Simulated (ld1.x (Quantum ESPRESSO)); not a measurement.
Scattering properties, TM potential for W

tungsten, norm-conserving Troullier–Martins (Kleinman–Bylander form), made with ld1.x (Quantum ESPRESSO) 7.5 (PBE, scalar-relativistic). Core [Kr] 4d10 4f14 5s2, reference 5p6 5d4 6s2 6p0. Waves: 5p (bound): rc 1.38 bohr; 5d (bound): rc 2.30 bohr; 6s (bound): rc 2.70 bohr. Local part: the s channel. Core correction: a·sin(br)/r model core, default radius (core density twice the valence density).

The phase is arctan(r·u′/u) with u = r·R(r), unwrapped; energies in Ry, scanned from -5 to 5 Ry. A pole is an energy at which the radial function vanishes at the test radius. The pseudo phase is shifted by a multiple of π to meet the all-electron one at the reference energy, and phase errors are pseudo minus all-electron; the curves can meet again beyond the range given. Levels narrower than the energy grid can be missing from the lists of poles.

Problem. For each channel, where are the poles, and over which energies does the pseudopotential scatter like the atom?

Solution.

```
channel  radius (bohr)  reference energy (Ry)  poles, all-electron  poles, pseudo  unbroken range about the reference energy with phases within 0.05 rad  phase error 1 Ry above the reference energy (rad)
      s           2.94                  -0.42                 1.23           1.13                                                              below 2.2                                             -0.008
      p           2.94                  -3.18          -3.14, 2.61    -3.14, 3.90                                                             below -0.8                                             +0.006
      d           2.94                  -0.33                 0.05           0.06                                                              below 1.2                                             +0.020
```

Phases in the d channel:

| E (Ry) | all-electron | pseudo |
| --- | --- | --- |
| -5.00 | 1.417 | 1.417 |
| -4.74 | 1.412 | 1.413 |
| -4.48 | 1.407 | 1.408 |
| -4.22 | 1.402 | 1.403 |
| -3.96 | 1.397 | 1.397 |
| -3.70 | 1.390 | 1.391 |
| -3.44 | 1.383 | 1.383 |
| -3.18 | 1.375 | 1.375 |
| -2.92 | 1.365 | 1.366 |
| -2.66 | 1.354 | 1.355 |
| -2.40 | 1.341 | 1.342 |
| -2.14 | 1.325 | 1.326 |
| -1.88 | 1.304 | 1.306 |
| -1.62 | 1.276 | 1.278 |
| -1.36 | 1.234 | 1.238 |
| -1.10 | 1.166 | 1.171 |
| -0.84 | 1.022 | 1.029 |
| -0.58 | 0.510 | 0.520 |
| -0.32 | -1.032 | -1.032 |
| -0.06 | -1.494 | -1.490 |
| 0.20 | -1.641 | -1.632 |
| 0.46 | -1.725 | -1.711 |
| 0.72 | -1.794 | -1.772 |
| 0.98 | -1.866 | -1.831 |
| 1.24 | -1.956 | -1.898 |
| 1.50 | -2.091 | -1.984 |
| 1.76 | -2.327 | -2.110 |
| 2.02 | -2.791 | -2.316 |
| 2.28 | -3.498 | -2.686 |
| 2.54 | -4.012 | -3.268 |
| 2.80 | -4.270 | -3.807 |
| 3.06 | -4.410 | -4.124 |
| 3.32 | -4.496 | -4.301 |
| 3.58 | -4.555 | -4.408 |
| 3.84 | -4.598 | -4.480 |
| 4.10 | -4.631 | -4.531 |
| 4.36 | -4.658 | -4.569 |
| 4.62 | -4.681 | -4.599 |
| 4.88 | -4.702 | -4.624 |

The run behind this took 1.5 s of wall time on one thread (processor not recorded).
